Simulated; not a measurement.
The numbers below are computed, except where a source is named.
The mean radii <r> (bohr) of the occupied orbitals of an atom or ion are listed with their occupations. Level of theory: non-relativistic Kohn-Sham, PBEsol, spin-unpolarised, spherical densities, point nucleus (a radial shooting solver on a logarithmic mesh with Libxc functionals).

| orbital | occ. | <r> |
|---|---|---|
| 1s | 2 | 0.01719 |
| 2s | 2 | 0.07209 |
| 2p | 6 | 0.06082 |
| 3s | 2 | 0.1802 |
| 3p | 6 | 0.1711 |
| 3d | 10 | 0.1485 |
| 4s | 2 | 0.3882 |
| 4p | 6 | 0.3887 |
| 4d | 10 | 0.3875 |
| 4f | 14 | 0.3806 |
| 5s | 2 | 0.8206 |
| 5p | 6 | 0.8625 |
| 5d | 10 | 0.9847 |
| 6s | 2 | 1.870 |
| 6p | 6 | 2.113 |

Name the element and its charge.

Answer. Z = 88, radium, charge +2: Ra2+ in [Rn]. The 1s radius gives Z: for a bare nucleus <r> = 1.5/Z, 0.01705 bohr for Z = 88, and screening makes it slightly larger (0.01719 here). The occupations add up to 86, and the charge is Z minus that.

The run behind this took 0.17 s on one thread (processor not recorded).
